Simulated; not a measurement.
Mc, 115 electrons, occupied as [Rn] 5f14 6d10 7s2 7p3 (a chosen configuration; the ground configuration is not known).

All-electron calculation, scalar-relativistic Kohn-Sham, r2SCAN, spin-unpolarised, spherical densities, finite nucleus; meta-GGA in the generalised Kohn-Sham scheme; Fermi nuclear charge, rms radius 6.1 fm (estimated from 0.836 A^(1/3) + 0.57 fm). Program: a radial shooting solver on a logarithmic mesh with Libxc functionals.

Energy parts (eV):
total: -1372357.16
kinetic: 1862588.74
electron-nucleus: -3698526.28
Hartree: 483106.60
exchange-correlation: -19526.22

Orbitals (lengths in bohr, moments of r in powers of bohr; r(max) is where P^2 peaks; r(90%) holds 90 % of the orbital's charge):
orbital	occ.	eigenvalue (eV)	r(max)	r(90%)	<1/r>
1s	2	-207056.6	0.004875	0.0179	201.3
2s	2	-42785.18	0.03245	0.0621	47.51
2p	6	-31480.20	0.03069	0.0662	32.57
3s	2	-11570.02	0.09454	0.152	16.78
3p	6	-8560.648	0.1041	0.170	12.77
3d	10	-6833.333	0.08667	0.162	11.41
4s	2	-3365.584	0.2100	0.312	7.300
4p	6	-2391.866	0.2374	0.356	5.832
4d	10	-1732.921	0.2405	0.376	5.194
4f	14	-1136.109	0.2025	0.368	4.817
5s	2	-902.1908	0.4181	0.605	3.449
5p	6	-578.3159	0.4821	0.707	2.789
5d	10	-335.1948	0.5288	0.808	2.392
6s	2	-178.8013	0.8191	1.21	1.602
5f	14	-113.6898	0.5761	0.980	1.973
6p	6	-87.8555	0.9953	1.53	1.225
6d	10	-22.4536	1.251	2.17	0.8826
7s	2	-19.0848	1.810	2.98	0.6277
7p	3	-4.3034	2.644	4.92	0.3868

The highest occupied level is 7p at -4.303 eV. The electron density at the nucleus is 5.382e+07 e/bohr^3 (large components only). The density falls to 0.001 e/bohr^3 at r = 4.92 bohr.

Run time: the calculation behind this took 0.16 s (wall time) on one thread (processor not recorded).
